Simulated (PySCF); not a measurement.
# Input and output

[Tm(MeCN)]2+ (singlet in the valence; each metal's 4f electrons, 13 of them, lie in its core potential, out of spins and levels). PySCF 2.14.0, RKS BP86, Tm lcecp-0-SVP with ECP59, N def2-SVP, C def2-SVP, H def2-SVP; non-relativistic Hamiltonian with scalar-relativistic core potentials where named; density fitting; no spin-orbit coupling. Purpose: level BP86.

```python
mol = gto.M(atom='''
Tm     0.00001     0.00000    -0.54293
N     -0.00003    -0.00000     1.83025
C     -0.00005    -0.00000     2.99343
C     -0.00007    -0.00000     4.42746
H     -1.03939     0.00001     4.79710
H      0.51958    -0.90007     4.79713
H      0.51959     0.90007     4.79713''',
    basis={'Tm': 'lcecp-0-SVP', 'N': 'def2-SVP', 'C': 'def2-SVP', 'H': 'def2-SVP'},
    ecp={'Tm': 'lcecp-0-SVP'},
    charge=2, spin=0)
mf = dft.RKS(mol, xc='B88,P86')
mf.grids.atom_grid = (75, 302)  # f atoms: unpruned, at least (60, 302)
mf = mf.density_fit()  # fitting sets: Tm AutoAux, N def2-universal-JKFIT, C def2-universal-JKFIT, H def2-universal-JKFIT
mf.conv_tol = 1e-08; mf.max_cycle = 55
mf.kernel(dm0)  # dm0: converged density of the relaxed state
mf.nuc_grad_method().kernel()
```

Run from Python with OMP_NUM_THREADS=2; the lines above give its settings. Where DIIS fails, smearing, a level shift and second-order steps follow.
It took 4 s on 2 threads of Arm Neoverse V1, with other jobs on the host, from an already converged density.

Q: What does the SCF print?

A: 
```
init E= -164.6244908902
cycle= 1 E= -164.626089240714  delta_E= -0.0016  |g|= 0.0334  |ddm|= 0.277
cycle= 2 E= -164.624402048529  delta_E= 0.00169  |g|= 0.0928  |ddm|= 0.0847
cycle= 3 E= -164.626317107225  delta_E= -0.00192  |g|= 0.0128  |ddm|= 0.0636
cycle= 4 E= -164.626361053059  delta_E= -4.39e-05  |g|= 0.00229  |ddm|= 0.0134
cycle= 5 E= -164.626362336627  delta_E= -1.28e-06  |g|= 0.000411  |ddm|= 0.00221
cycle= 6 E= -164.626362380113  delta_E= -4.35e-08  |g|= 0.000103  |ddm|= 0.000443
cycle= 7 E= -164.626362383079  delta_E= -2.97e-09  |g|= 1.43e-05  |ddm|= 0.000112
Extra cycle  E= -164.626362382961  delta_E= 1.18e-10  |g|= 2.62e-05  |ddm|= 3.84e-05
converged SCF energy = -164.626362382961
```

The 4f levels lie in the core potential and are missing.

Q: What are the Mulliken charges and spins?

A: 
```
atom  charge (e)  spin (e)
 Tm1       1.654     0.000
  N2      -0.157     0.000
  C3      -0.004     0.000
  C4       0.008     0.000
  H5       0.166     0.000
  H6       0.166     0.000
  H7       0.166     0.000
```
The spin of the 4f electrons in the core isn't counted.

Q: What forces act on the atoms (eV/Å)?

A: 
```
Tm   0.00  0.00 -0.02
N    0.00  0.00 -1.66
C    0.00  0.00  1.44
C    0.00  0.00 -0.16
H   -0.28  0.00  0.13
H    0.14 -0.25  0.13
H    0.14  0.25  0.13
```
Forces carry noise of the integration grid, about 0.01 to 0.03 eV/Å.

The geometry was relaxed with PBE0 (Tm lcecp-0-SVP with ECP59, N def2-SVP, C def2-SVP, H def2-SVP).

An lcecp potential fixes the number of 4f electrons, so in runs with it no electron can move into or out of that shell.
